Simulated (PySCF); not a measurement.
C₈H₁₁ (doublet state).
Atom-mapped SMILES: `[CH3:1][C:2]1=[CH:3][C:4]=[CH:5][C:6]1([CH3:7])[CH3:8]` (hydrogens: H9, H10, H11 on C1; H12 on C3; H13 on C5; H14, H15, H16 on C7; H17, H18, H19 on C8)

Computed with UKS B3LYP, pcH-1 on C H, non-relativistic, mean-field spin-orbit, GIAO in PySCF. Geometry: GFN2-xTB; no solvent, vibrations or thermal averaging. The geometry wasn't refined by DFT: couplings that depend on bond lengths, twists or pyramidal angles can differ widely from those at the functional's own minimum. No stability test was run, so a lower SCF solution isn't excluded.

**Question.** Break the g tensor into its mass correction, gauge correction and orbital-Zeeman/spin–orbit terms.

**Answer.** 
```csv
Δg (ppm),1,2,3
relativistic mass correction,-165,-165,-165
gauge correction,28,13,-34
orbital Zeeman/spin–orbit,-584,-4,523
total,-721,-157,324
```

So g = 2.00160, 2.00216, 2.00264 and g_iso = 2.00213; the tensor is rhombic: the two nearest values differ by 46 % of g3 − g1. Axes: g1 points within 10° of the C5–H13 bond.

**Question.** What effective moment and Curie constant follow for a powder?

**Answer.** With the mean of g² = 4.0085 and S(S+1) = 0.75: μ_eff = √(⟨g²⟩S(S+1)) = 1.734 μB and χT = 0.12505·⟨g²⟩·S(S+1) = 0.376 cm³ K/mol (cgs; spin-Hamiltonian part alone).

**Question.** What are the electron Larmor frequencies g μB B/h along the three axes at 3350 mT?

**Answer.** 93.8498, 93.8762, 93.8988 GHz for g1, g2 and g3, a range of 49.0 MHz.

**Question.** At 9.627 GHz, how far is the centre of the isotropic spectrum from where a free electron (g = 2.002319) resonates?

**Answer.** B = hν/(g μB) with μB/h = 13.99624 MHz/mT gives 343.52 mT for the free electron and 343.55 mT at g_iso, 0.03 mT higher.

**Question.** In a frozen sample, at which fields do the three g values resonate at 9.5, 34, 94 and 263 GHz (hyperfine left aside), and which band first spreads them over more than twice a line width of 1.0 mT?

**Answer.** 
```
band    GHz  B(g3) mT  B(g2) mT  B(g1) mT  spread mT
   X    9.5    338.93    339.01    339.11       0.18
   Q   34.0   1213.01   1213.30   1213.64       0.63
   W   94.0   3353.61   3354.42   3355.36       1.75
   J  263.0   9382.98   9385.23   9387.88       4.90
```

The spread grows in proportion to the frequency. J band is the first where it exceeds 2.0 mT.

The Mulliken spin populations are largest on C4 (+1.00), C5 (-0.13) and C6 (+0.07). C4 is the only atom above +0.15.

The HOMO–LUMO gaps are 5.34 eV among the α and 3.57 eV among the β orbitals.

Cost: the PySCF run behind this (19 atoms in its input) took 1.7 min on one thread of Arm Neoverse V1, with a peak memory of 0.98 GiB. The host was shared, so the time is rough.
